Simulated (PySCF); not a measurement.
Compound: CH6BO2P.
Atom-mapped SMILES: `[CH3:1][O:2][B:3]([OH:4])[PH2:5]` (hydrogens: H6, H7, H8 on C1; H9 on O4; H10, H11 on P5)

Structure used (PBE0-D3(BJ)/def2-SVP), in Å, numbered top down from 1:
```
atom  x, y, z in Å
C1     1.7989    0.1699    0.2955
O2     0.6269    0.9187    0.1149
B3    -0.6059    0.3615   -0.0207
O4    -1.6744    1.1855   -0.1564
P5    -0.9259   -1.5518    0.1061
H6     1.6402   -0.6881    0.9717
H7     2.5648    0.8219    0.7392
H8     2.1821   -0.2092   -0.6667
H9    -1.4023    2.1116   -0.1207
H10   -0.0125   -1.9276   -0.9243
H11   -2.0762   -1.5560   -0.7318
```

Theory: MP2 and CCSD/aug-cc-pVDZ in PySCF, restricted Hartree–Fock reference, frozen core, non-relativistic, gas phase, PBE0-D3(BJ)/def2-SVP geometry.

E(HF) = -556.63546 Eh.

How large is the problem?

173 basis functions and 48 electrons; 9 orbitals frozen, which leaves o = 15 correlated occupied and v = 149 virtual orbitals. That is o·v = 2235 singles and o·v(o·v + 1)/2 = 2498730 distinct closed-shell doubles amplitudes before symmetry; the costliest CCSD step grows as o²v⁴ = 1.1 × 10^11.

What are the MP2 and CCSD correlation energies?

MP2 -0.7597 Eh and CCSD -0.8084 Eh, which gives totals of -557.39513 and -557.44382 Eh. That is 0.733 eV for each correlated electron at CCSD (2122 kJ/mol in all, 0.145 % of the total energy); MP2 gives 94.0 % of the CCSD value.

What is the T1 diagnostic?

0.0146, below the customary warning level of 0.02. It is the norm of the spatial-orbital singles amplitudes over the root of the number of correlated electrons, so the norm is 0.080.

How does correlation change the dipole moment?

HF gives 2.07 D and CCSD (unrelaxed density) 1.98 D, a change of -0.09 D.

Connected triples and the basis-set limit are missing.

The job also held the EOM ionisation roots. Time: 10 min wall. Hardware: one thread, Arm Neoverse V1, on a shared host.

One conformer stands for the species.
